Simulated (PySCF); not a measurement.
PySCF input for Ga(Cl)2(OH)(NH3) (Cl2GaH4NO), SMILES N.[OH][Ga]([Cl])[Cl] (of its parts, which are bonded in the computed structure), neutral, multiplicity 1, PBE-D3(BJ)/def2-SVP. Geometry: PBE-D3(BJ)/def2-SVP. The structure was generated by enumeration; whether it is a known compound was not checked. Other conformers were not sampled.

```python
import numpy as np
from pyscf import gto, scf, dft, df
from pyscf.hessian import thermo

mol = gto.M(
    atom='''
    Ga   -0.17952517    0.16707030    0.00000000
    Cl    0.04473626   -0.97856527    1.85165960
    Cl    0.04473627   -0.97856527   -1.85165960
    O    -1.26533654    1.62270545    0.00000000
    H    -2.21091993    1.39131521   -0.00000000
    N     1.55311207    1.31011372    0.00000001
    H     1.26483026    2.29963693    0.00000001
    H     2.12062233    1.12432402   -0.83840637
    H     2.12062232    1.12432401    0.83840638
    ''',
    basis='def2-SVP',
    charge=0,
    spin=0,
    max_memory=1600,
    verbose=3,
)
mf = dft.RKS(mol, xc='pbe').density_fit(auxbasis='def2-universal-jkfit')
mf.disp = 'd3bj'
mf.grids.level = 3
mf.conv_tol = 1e-11
mf.max_cycle = 100
mf.kernel()

# [left out here: the lines that compute and print the analytic Hessian (its translational invariance restored by hand, since the grid's response is missing), thermochemistry and intensities]
```

Program output:

```
converged SCF energy = -2976.37242913942

WARN: DFTD3 does not support analytical Hessian, using finite difference


WARN: Mole.unit (angstrom) is changed to Bohr

Mode                                 0                   1                   2
Irrep
Freq [cm^-1]                       96.2501            109.4549            123.7249
Reduced mass [au]                   3.2209              4.3765             14.5044
Force const [Dyne/A]                0.0176              0.0309              0.1308
Char temp [K]                     138.4824            157.4812            178.0126
Normal mode                   x     y     z       x     y     z       x     y     z
       0  Ga                -0.00  0.00 -0.02   -0.03 -0.00  0.00    0.03 -0.05 -0.00
       1  Cl                 0.05  0.02 -0.01    0.03  0.05  0.03   -0.03  0.05  0.07
       2  Cl                -0.05 -0.02 -0.01    0.03  0.05 -0.03   -0.03  0.05 -0.07
       3   O                -0.00 -0.00 -0.04   -0.07 -0.04  0.00    0.04 -0.04  0.00
       4   H                -0.00 -0.00 -0.26   -0.06 -0.08  0.00    0.03 -0.03  0.00
       5   N                 0.00 -0.00  0.17    0.06 -0.14 -0.00   -0.02  0.03  0.00
       6   H                 0.00 -0.00  0.21    0.23 -0.09 -0.00   -0.14 -0.00  0.00
       7   H                 0.13  0.07  0.24    0.03 -0.24 -0.00   -0.01  0.10 -0.00
       8   H                -0.13 -0.07  0.24    0.03 -0.24  0.00   -0.01  0.10  0.00
Mode                                 3                   4                   5
Irrep
Freq [cm^-1]                      146.8659            156.4252            173.7158
Reduced mass [au]                   1.5605              1.1767              7.1223
Force const [Dyne/A]                0.0198              0.0170              0.1266
Char temp [K]                     211.3074            225.0611            249.9384
Normal mode                   x     y     z       x     y     z       x     y     z
       0  Ga                -0.00  0.00 -0.03   -0.00  0.00  0.02   -0.06 -0.03 -0.00
       1  Cl                -0.02  0.04 -0.00    0.01 -0.02  0.01    0.05  0.01  0.01
       2  Cl                 0.02 -0.04 -0.00   -0.01  0.02  0.01    0.05  0.01 -0.01
       3   O                -0.00  0.00  0.10   -0.00 -0.00 -0.07    0.11  0.10  0.00
       4   H                -0.00 -0.00  0.51   -0.00 -0.00 -0.44    0.07  0.27 -0.00
       5   N                 0.00 -0.00  0.03    0.00 -0.00 -0.02   -0.06 -0.01  0.00
       6   H                 0.00  0.00  0.41    0.00 -0.00  0.42   -0.13 -0.03  0.00
       7   H                -0.10  0.29 -0.10   -0.28  0.29 -0.27   -0.06  0.02 -0.00
       8   H                 0.10 -0.29 -0.10    0.28 -0.29 -0.27   -0.06  0.02  0.00
Mode                                 6                   7                   8
Irrep
Freq [cm^-1]                      205.1777            364.6058            397.1201
Reduced mass [au]                   2.0619             30.1493              4.6648
Force const [Dyne/A]                0.0511              2.3614              0.4334
Char temp [K]                     295.2050            524.5866            571.3674
Normal mode                   x     y     z       x     y     z       x     y     z
       0  Ga                 0.00 -0.00  0.02   -0.00  0.04  0.00    0.04  0.03 -0.00
       1  Cl                 0.02 -0.02  0.01    0.01 -0.06  0.09    0.00  0.00 -0.00
       2  Cl                -0.02  0.02  0.01    0.01 -0.06 -0.09    0.00  0.00  0.00
       3   O                 0.00 -0.00 -0.17   -0.03  0.04 -0.00   -0.00  0.00 -0.00
       4   H                 0.00  0.00  0.67   -0.02  0.02 -0.00    0.00  0.00 -0.00
       5   N                -0.00  0.00  0.02    0.01  0.02  0.00   -0.18 -0.12 -0.00
       6   H                -0.00 -0.00  0.06    0.06  0.04  0.00   -0.21 -0.13  0.00
       7   H                 0.00  0.03  0.02   -0.00 -0.01 -0.00   -0.19 -0.13 -0.01
       8   H                -0.00 -0.03  0.02   -0.00 -0.01  0.00   -0.19 -0.13  0.01
Mode                                 9                  10                  11
Irrep
Freq [cm^-1]                      406.9294            627.8122            628.9459
Reduced mass [au]                  27.6286              1.4322              1.2386
Force const [Dyne/A]                2.6955              0.3326              0.2887
Char temp [K]                     585.4809            903.2820            904.9131
Normal mode                   x     y     z       x     y     z       x     y     z
       0  Ga                 0.00 -0.00  0.07    0.00 -0.00 -0.00   -0.00  0.00 -0.02
       1  Cl                -0.01  0.05 -0.08    0.00 -0.00 -0.00    0.00  0.00  0.00
       2  Cl                 0.01 -0.05 -0.08    0.00 -0.00  0.00   -0.00 -0.00  0.00
       3   O                 0.00 -0.00 -0.00   -0.07  0.07  0.00    0.00 -0.00  0.01
       4   H                 0.00 -0.00  0.05   -0.05 -0.05  0.00    0.00  0.00  0.07
       5   N                -0.00 -0.00  0.02    0.06 -0.08  0.00   -0.00  0.00  0.11
       6   H                -0.00 -0.00 -0.01   -0.58 -0.26 -0.00    0.00  0.00 -0.19
       7   H                -0.06 -0.04 -0.01    0.16  0.32 -0.02   -0.49 -0.33 -0.16
       8   H                 0.06  0.04 -0.01    0.16  0.32  0.02    0.49  0.33 -0.16
Mode                                12                  13                  14
Irrep
Freq [cm^-1]                      665.4450            809.3893           1136.8854
Reduced mass [au]                   5.9757              1.0995              1.2116
Force const [Dyne/A]                1.5591              0.4244              0.9227
Char temp [K]                     957.4271           1164.5310           1635.7249
Normal mode                   x     y     z       x     y     z       x     y     z
       0  Ga                -0.03  0.05  0.00   -0.01  0.00  0.00   -0.00 -0.00 -0.00
       1  Cl                 0.00 -0.00  0.00    0.00  0.00  0.00   -0.00  0.00 -0.00
       2  Cl                 0.00 -0.00 -0.00    0.00  0.00 -0.00   -0.00  0.00  0.00
       3   O                 0.12 -0.16 -0.00    0.04  0.05 -0.00    0.00  0.00 -0.00
       4   H                 0.09 -0.03 -0.00    0.26 -0.91  0.00    0.01 -0.03  0.00
       5   N                 0.02 -0.03 -0.00   -0.02  0.00 -0.00    0.09  0.07  0.00
       6   H                -0.24 -0.11  0.00    0.03  0.01  0.00   -0.51 -0.13 -0.00
       7   H                 0.06  0.14 -0.01   -0.01  0.00  0.01   -0.33 -0.36 -0.16
       8   H                 0.06  0.14  0.01   -0.01  0.00 -0.01   -0.33 -0.36  0.16
Mode                                15                  16                  17
Irrep
Freq [cm^-1]                     1559.1704           1561.4773           3374.9676
Reduced mass [au]                   1.0558              1.0572              1.0266
Force const [Dyne/A]                1.5123              1.5187              6.8897
Char temp [K]                    2243.2991           2246.6182           4855.8270
Normal mode                   x     y     z       x     y     z       x     y     z
       0  Ga                -0.00  0.00 -0.00   -0.00  0.00  0.00    0.00  0.00  0.00
       1  Cl                 0.00  0.00  0.00   -0.00 -0.00  0.00   -0.00 -0.00  0.00
       2  Cl                 0.00  0.00 -0.00    0.00  0.00  0.00   -0.00 -0.00 -0.00
       3   O                -0.00 -0.00 -0.00   -0.00 -0.00  0.00   -0.00  0.00 -0.00
       4   H                -0.00 -0.00 -0.00    0.00 -0.00  0.00   -0.00  0.00 -0.00
       5   N                -0.04  0.05 -0.00   -0.00  0.00  0.06    0.03  0.03 -0.00
       6   H                -0.30 -0.04  0.00   -0.00 -0.00 -0.74    0.19 -0.58 -0.00
       7   H                 0.41 -0.34  0.38   -0.04  0.44 -0.08   -0.29  0.11  0.45
       8   H                 0.41 -0.34 -0.38    0.04 -0.44 -0.08   -0.29  0.11 -0.45
Mode                                18                  19                  20
Irrep
Freq [cm^-1]                     3506.8179           3515.3744           3758.1928
Reduced mass [au]                   1.0930              1.0932              1.0669
Force const [Dyne/A]                7.9197              7.9596              8.8783
Char temp [K]                    5045.5302           5057.8411           5407.2027
Normal mode                   x     y     z       x     y     z       x     y     z
       0  Ga                 0.00  0.00  0.00    0.00  0.00 -0.00   -0.00 -0.00 -0.00
       1  Cl                -0.00  0.00 -0.00   -0.00  0.00 -0.00    0.00 -0.00  0.00
       2  Cl                -0.00  0.00  0.00    0.00 -0.00 -0.00    0.00 -0.00 -0.00
       3   O                -0.00  0.00  0.00    0.00  0.00 -0.00   -0.06 -0.01 -0.00
       4   H                 0.00  0.00 -0.00   -0.00  0.00  0.00    0.94  0.21 -0.00
       5   N                -0.05  0.06  0.00   -0.00  0.00 -0.08    0.00  0.00 -0.00
       6   H                 0.20 -0.72  0.00    0.00 -0.00 -0.01    0.00  0.00 -0.00
       7   H                 0.23 -0.07 -0.35   -0.38  0.12  0.55   -0.00 -0.00 -0.00
       8   H                 0.23 -0.07  0.35    0.38 -0.12  0.55   -0.00 -0.00  0.00
temperature 298.1500 [K]
pressure 101325.00 [Pa]
Rotational constants [GHz] 2.26827 1.57238 1.29448
Symmetry number 1
Zero-point energy (ZPE) 0.05314 [Eh]   139512.976 [J/mol]
                           tot       elec      trans        rot        vib
Entropy [J/mol/K]       393.673      0.000    173.135    119.803    100.735
Cv [J/mol/K]            115.552      0.000     12.472     12.472     90.609
Cp [J/mol/K]            123.866      0.000     20.786     12.472     90.609
Internal energy [J/mol]                      3718.434   3718.434 155444.542
Internal energy [Eh]   -2976.31039  -2976.37243
Enthalpy [J/mol]                             6197.391   3718.434 155444.542
Enthalpy [Eh]          -2976.30945
Gibbs free energy [J/mol]                  -45422.883 -32000.767 125410.524
Gibbs free energy [Eh] -2976.35415
mode   freq/cm-1   IR/(km/mol)
   1       96.25         0.018
   2      109.45         9.488
   3      123.72         1.145
   4      146.87         5.916
   5      156.43         5.688
   6      173.72        33.851
   7      205.18       109.125
   8      364.61        15.863
   9      397.12         7.058
  10      406.93        74.393
  11      627.81         3.029
  12      628.95        43.861
  13      665.44       113.002
  14      809.39        86.006
  15     1136.89       199.864
  16     1559.17        22.034
  17     1561.48        22.796
  18     3374.97        18.298
  19     3506.82        61.727
  20     3515.37        55.094
  21     3758.19        53.353
max |gradient| / (hartree/bohr): 7.364199625500153e-05
APT charges: [ 1.5603 -0.5726 -0.5726 -0.7781  0.2503 -0.5167  0.2126  0.2084  0.2084]
```

The run converged.
